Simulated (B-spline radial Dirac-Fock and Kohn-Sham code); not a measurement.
# Characteristic X-ray lines: Ac¹⁰⁺

System: Ac¹⁰⁺ in the configuration [Xe] 4f14 5d10 6s1.

The computed values come from a B-spline atomic structure program: multi-electron Dirac-Fock with separately optimised hole states, Breit and Lamb-shift corrections added in first order. A line energy is the difference of two single-hole energies; the list is a selection of electric-dipole transitions between resolved j subshells. Correlation and solid-state effects are left out.

```
 line  energy (keV)  wavelength (Å)
 Kβ2'       105.826         0.11716
Kβ2''       105.635         0.11737
  Kβ1       102.832         0.12057
  Kβ3       102.092         0.12144
  Kα1        90.883         0.13642
  Kα2        87.671         0.14142
  Lγ4        19.684         0.62989
  Lγ6        19.006         0.65233
  Lγ3        18.925         0.65514
  Lγ2        18.734         0.66183
  Lγ1        18.404         0.67368
  Lγ5        17.809         0.69620
  Lβ3        15.931         0.77826
  Lβ5        15.801         0.78467
  Lβ1        15.712         0.78912
  Lβ2        15.227         0.81422
 Lβ15        15.192         0.81612
  Lβ4        15.191         0.81618
  Lβ6        14.597         0.84939
   Lη        14.074         0.88093
```
